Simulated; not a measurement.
Species: Ta V. Configuration: [Xe] 4f14 5d1 (the NIST ground configuration).

Calculated with a radial shooting solver on a logarithmic mesh with Libxc functionals: Dirac Kohn-Sham, PBE, spin-unpolarised, spherical densities, finite nucleus; open shells fill j = l - 1/2 first; Fermi nuclear charge, rms radius 5.3507 fm.

Energy parts (hartree):
| part | energy |
|---|---|
| total | -15620.6059 |
| kinetic | 17528.0455 |
| electron-nucleus | -38846.4572 |
| Hartree | 6013.9301 |
| exchange-correlation | -316.1244 |

Orbitals (lengths in bohr, moments of r in powers of bohr):
1s1/2: occ. 2; eigenvalue (hartree) -2473.103; <r> 0.01867; <r^4> 6.210e-07
2s1/2: occ. 2; eigenvalue (hartree) -425.9344; <r> 0.07835; <r^4> 0.00009341
2p1/2: occ. 2; eigenvalue (hartree) -407.2084; <r> 0.06487; <r^4> 0.00005640
2p3/2: occ. 4; eigenvalue (hartree) -360.5315; <r> 0.07271; <r^4> 0.00008123
3s1/2: occ. 2; eigenvalue (hartree) -98.76169; <r> 0.2043; <r^4> 0.003465
3p1/2: occ. 2; eigenvalue (hartree) -90.42175; <r> 0.1942; <r^4> 0.003065
3p3/2: occ. 4; eigenvalue (hartree) -80.37263; <r> 0.2088; <r^4> 0.004017
3d3/2: occ. 4; eigenvalue (hartree) -66.26494; <r> 0.1829; <r^4> 0.002742
3d5/2: occ. 6; eigenvalue (hartree) -64.07590; <r> 0.1874; <r^4> 0.002978
4s1/2: occ. 2; eigenvalue (hartree) -21.36709; <r> 0.4587; <r^4> 0.08226
4p1/2: occ. 2; eigenvalue (hartree) -17.92569; <r> 0.4645; <r^4> 0.09036
4p3/2: occ. 4; eigenvalue (hartree) -15.61262; <r> 0.4976; <r^4> 0.1187
4d3/2: occ. 4; eigenvalue (hartree) -9.95209; <r> 0.5165; <r^4> 0.1554
4d5/2: occ. 6; eigenvalue (hartree) -9.52718; <r> 0.5280; <r^4> 0.1696
4f5/2: occ. 6; eigenvalue (hartree) -2.49288; <r> 0.6296; <r^4> 0.5992
4f7/2: occ. 8; eigenvalue (hartree) -2.41973; <r> 0.6398; <r^4> 0.6446
5s1/2: occ. 2; eigenvalue (hartree) -4.20934; <r> 1.092; <r^4> 2.615
5p1/2: occ. 2; eigenvalue (hartree) -3.19832; <r> 1.198; <r^4> 3.950
5p3/2: occ. 4; eigenvalue (hartree) -2.86224; <r> 1.291; <r^4> 5.322
5d3/2: occ. 1; eigenvalue (hartree) -1.52870; <r> 1.715; <r^4> 18.35
5d5/2: occ. 0; eigenvalue (hartree) -1.49411; <r> 1.754; <r^4> 19.94

The highest occupied level is 5d3/2 at -41.598 eV. Summed over all electrons, <r^2> = 30.07 bohr^2, which gives a Langevin (diamagnetic) susceptibility term of -23.8 x 10^-6 cm^3/mol. The density falls to 0.001 e/bohr^3 at r = 3.06 bohr. The electron density at the nucleus is 1.313e+06 e/bohr^3. For comparison, the ionisation energy in NIST's Atomic Spectra Database is 48.27 eV (semi-empirical). In exact Kohn-Sham theory the highest level is minus the ionisation energy, but local and semilocal functionals leave it too shallow, through self-interaction and a potential that decays too fast; potentials with the right tail come closer.

Beside tabulated values, note that spin-unpolarised runs miss the spin-polarisation part of the exchange energy of open shells.

Cost: the run behind this needed 0.15 s (wall time) on one thread (processor not recorded).
